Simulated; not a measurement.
Input:

Input:
```yaml
crystal:
  periodic: [false, false, false]
  atoms:
    - {symbol: Rb, position_ang: [-0.00000000, -0.00000000, -0.47935972]}
    - {symbol: F, position_ang: [0.00000000, 0.00000000, 1.97070106]}
basis:
  gaussian:
    orbitals: def2-TZVPD
hamiltonian:
  xc: {name: wB97X}
```

### Question
Predict the final energy.

### Answer
-124.01788 Eh (wB97X/def2-TZVPD). The basis has 73 functions.
